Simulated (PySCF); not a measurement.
```xyz
3
charge 0 multiplicity 1, angstrom
Th    0.0000    0.0000    0.0000
O     0.0000    0.0000    1.8994
O     0.0000    0.0000   -1.8994
```

Computed with B3LYP/[Th Stuttgart RSC 1997 with ECP60, O def2-TZVP], scalar-relativistic core potentials, density fitting, no spin–orbit coupling, PySCF.

This geometry of ThO2 is a stationary point at this level.

Question: What is the point group?

Answer: D∞h.

Question: Is it a minimum?

Answer: No: it has 2 imaginary modes (one degenerate set), at 138i cm⁻¹ (πu).

Question: List the harmonic modes with their infrared intensities.

Answer: 
| symmetry | ω (cm⁻¹) | IR (km/mol, summed over degenerate members) |
| --- | --- | --- |
| πu | 138i | – |
| σg+ | 763 | 0.0 |
| σu+ | 768 | 659 |

Question: What are the dipole moment and the gap between the highest occupied and lowest empty levels?

Answer: 0.00 D and 3.14 eV.

In D∞h the vibrations span πu + σg+ + σu+. The σg+ mode carries no infrared intensity, as symmetry demands. With a centre of inversion only u modes can be infrared active and only g modes Raman active.

Only a few start shapes were tried, so a lower isomer may exist. At this level a singlet minimum of C2v symmetry lies 40 kJ/mol below this structure. Spin–orbit coupling, left out here, can matter for elements this heavy.

Run times: of two timed runs behind this (inputs of 3 atoms), the shorter took 31 s of wall time and the longer 47 s, on 4 threads of Arm Neoverse V2. The hosts were shared with other jobs.
